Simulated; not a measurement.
Reactions of `C[CH](C)[Cd][NH2]`.

Isolated molecules relaxed with PBE0-D4/def2-TZVP; ΔE leaves out vibrations. CCSD(T)/CBS is the MP2 limit (def2-TZVPP, def2-QZVPP) plus CCSD(T) − MP2 in def2-TZVPP, frozen cores. This one scheme is used for every species. Double bonds are as drawn, so ΔE can hold a change between cis and trans. Functionals use def2-TZVPP. def2 core potentials past Kr. For Cd, Ge, Se outer-core shells are correlated without core-valence functions, which leaves a few kJ/mol of doubt a bond. Scalar relativity is left out up to krypton. One conformer a species, not always the lowest.

```tsv
reaction	CCSD(T)/CBS(def2) (kJ/mol)
`C[CH](C)[Cd][NH2]` + `ClCCl` → `CC(Cl)Cl` + `C[CH2][Cd][NH2]`	?
`C[CH](C)[Cd][NH2]` + `C/N=C/[SeH]` → `C/N=C\[Se]C` + `C[CH2][Cd][NH2]`	-17
`C[CH](C)[Cd][NH2]` + HCl → `[NH2][Cd][Cl]` + propane	-164
`C[CH](C)[Cd][NH2]` + CH₃OH → `C[O][Cd][NH2]` + propane	?
`C[CH](C)[Cd][NH2]` + `[GeH3][SeH]` → `C[Se][GeH3]` + `C[CH2][Cd][NH2]`	-2
`C[CH](C)[Cd][NH2]` + `[SH][GeH]` → `C[S][GeH]` + `C[CH2][Cd][NH2]`	-8
`C[CH](C)[Cd][NH2]` + H₂S → `[NH2][Cd][SH]` + propane	-133
`C[CH](C)[Cd][NH2]` + CH₃SH → `C[S][Cd][NH2]` + propane	-119
```

**Question.** Fill in the missing values. (An estimate is asked.)

**Answer.** Computed: `C[CH](C)[Cd][NH2]` + `ClCCl` → `CC(Cl)Cl` + `C[CH2][Cd][NH2]`: -25.3 kJ/mol; `C[CH](C)[Cd][NH2]` + CH₃OH → `C[O][Cd][NH2]` + propane: -36.7 kJ/mol.

Largest T1 diagnostic: 0.016, for `C[O][Cd][NH2]`.

Wall times of runs on species here (2 to 14 atoms): PBE0-D4/def2-TZVPP single point (19 runs), 0.2 to 15 s each; PBE0-D4/def2-TZVP vibrational analysis (16 runs), 1.5 s to 2.1 min each. They ran on 2 to 4 threads of various AMD EPYC, Arm Neoverse and Intel Xeon processors (where recorded). Some hosts were shared, so the times are rough. The program was a development build.
